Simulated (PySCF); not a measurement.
# Nuclear repulsion and electron count by hand

System: BeF₂, triplet, at a GFN2-xTB geometry (such geometries of metal compounds can be far from the true shape) (a higher spin typed on purpose: for a closed-shell molecule this is an excited state). Level: WB97X-V/def2-SVPD run with PySCF. Sums are taken with unrounded values, so a last digit can differ.

Coordinates (Å):

```
atom         x         y         z
----  --------  --------  --------
Be1   -0.33932   0.41165  -0.78551
F2     1.03583  -0.10884  -0.24941
F3    -0.88502  -0.07412   0.59853
```

**Question.** Work out the nuclear repulsion energy and the numbers of alpha and beta electrons.

**Answer.** In atomic units each pair adds Z_i Z_j / r_ij, with r in bohr (1 bohr = 0.529177 Å).
| pair | r (Å) | r (bohr) | Z_i Z_j | term (Eh) |
|---|---|---|---|---|
| Be1-F2 | 1.5650 | 2.9575 | 36 | 12.1725 |
| Be1-F3 | 1.5650 | 2.9575 | 36 | 12.1725 |
| F2-F3 | 2.1000 | 3.9684 | 81 | 20.4113 |
The sum is 44.7563 Eh; PySCF gives 44.7563 Eh. The atomic numbers add up to 22, so at charge +0 there are 22 electrons; multiplicity 3 means 2 unpaired, so 12 alpha and 10 beta.
